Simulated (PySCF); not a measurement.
Positional isomers: furan fluoro+boryl. Gas-phase values, no solvent. One relaxed conformer stands for each flexible species; it need not be the lowest. Strings in code marks are SMILES.

Computed with PBE-D3(BJ)/def2-TZVP // B3LYP-D3(BJ)/def2-SVP (PySCF 2.14.0). All candidates: neutral, multiplicity 1. Excitations are Tamm–Dancoff values on a coarser integration grid. The basis has no diffuse functions, so Rydberg states are missing or too high.

- brightest of the four lowest singlets (TDA): 5.89 eV
- HOMO: -6.08 eV
- S1 excitation (TDA): 4.12 eV

Task: Name which member has these values.
A) `Bc1occc1F`
B) `Bc1ccc(F)o1`
C) `Bc1cocc1F`
D) `Bc1ccoc1F`

Result: D, `Bc1ccoc1F`. The others give `Bc1occc1F`: 5.13 eV, -6.41 eV, 4.92 eV; `Bc1ccc(F)o1`: 4.91 eV, -6.25 eV, 4.91 eV; `Bc1cocc1F`: 5.70 eV, -6.13 eV, 3.74 eV
